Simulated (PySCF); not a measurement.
Two species compared at the same levels of theory.

First species: C3H12O2Si3.
InChI=1S/C3H12O2Si3/c6-4-8(5-7)3-1-2-3/h3,8H,1-2H2,6-7H3

Second species: C3H12O2Si3.
SMILES: `C=C(C)[SiH](O[SiH3])O[SiH3]`

Levels: B3LYP/def2-SVPD for dipole moment, HOMO energy, LUMO energy, HOMO–LUMO gap, static isotropic polarisability and electronic spatial extent ⟨r²⟩ about the centre of nuclear charge; TDDFT B3LYP/def2-SVPD for lowest singlet excitation; TDA B3LYP/def2-SVPD for lowest triplet excitation (Tamm–Dancoff); ΔSCF B3LYP/def2-SVPD for vertical ionisation energy; PBE0-D3(BJ)/def2-SVP for rotational constant A and rotational constant C. Geometries: PBE0-D3(BJ)/def2-SVP. Each species is one conformer at its optimised geometry, gas phase, non-relativistic unless stated. Electronic properties by PySCF.

Dipoles, sizes and rotational constants follow the conformer. The torsions of the flexible species, by atom-mapped SMILES:
- `[SiH3:1][O:2][SiH:3]([O:4][SiH3:5])[CH:6]1[CH2:7][CH2:8]1`: Si1–O2–Si3–O4 11°, O2–Si3–O4–Si5 -34°, O2–Si3–C6–C7 83°
- `[CH2:1]=[C:2]([CH3:3])[SiH:4]([O:5][SiH3:6])[O:7][SiH3:8]`: C1–C2–Si4–O5 -9°, C2–Si4–O5–Si6 -93°, C2–Si4–O7–Si8 130°

```tsv
property	column X	column Y
dipole moment	0.98 D	0.66 D
HOMO energy	-7.82 eV	-7.45 eV
LUMO energy	-0.28 eV	-0.66 eV
HOMO–LUMO gap	7.54 eV	6.79 eV
lowest singlet excitation	6.70 eV	6.15 eV
lowest triplet excitation (Tamm–Dancoff)	6.55 eV	4.21 eV
static isotropic polarisability	115.6 au	120.2 au
vertical ionisation energy	9.62 eV	9.54 eV
electronic spatial extent ⟨r²⟩ about the centre of nuclear charge	1921 bohr²	2031 bohr²
rotational constant A	1.314 GHz	1.143 GHz
rotational constant C	0.652 GHz	0.591 GHz
```

Q: Which column belongs to which species?

A: Column X is the first species and column Y the second. The first has 20 atoms and 88 electrons, the second 20 and 88.

Q: How does each property change from the first species to the second?

A: dipole moment -0.32 D; HOMO energy +0.37 eV; LUMO energy -0.38 eV; HOMO–LUMO gap -0.75 eV; lowest singlet excitation -0.55 eV; lowest triplet excitation (Tamm–Dancoff) -2.34 eV; static isotropic polarisability +4.6 au; vertical ionisation energy -0.08 eV; electronic spatial extent ⟨r²⟩ about the centre of nuclear charge +110 bohr²; rotational constant A -0.171 GHz; rotational constant C -0.061 GHz.

On the first: The dipole matches unit charges of opposite sign 0.20 Å apart (1 e·Å = 4.8032 D). A dipole of 0.98 D is allowed in C1, and pure rotational transitions are dipole-allowed.

On the second: S1 lies 0.64 eV below the HOMO–LUMO gap; its leading configuration is HOMO−1→LUMO, weight 0.94. The dipole equals about 2.2 × 10⁻³⁰ C·m (1 D = 3.33564 × 10⁻³⁰ C·m).

Wall-clock times with 20 atoms in the input: PBE0-D3(BJ)/def2-SVP geometry optimisation (2 runs), 4.4 to 14 min each; TDDFT B3LYP/def2-SVPD (2 runs), 12 to 16 min each. They ran on one thread of Arm Neoverse N1. Each time covers all that its run computed. The hosts were shared, so the times are rough.
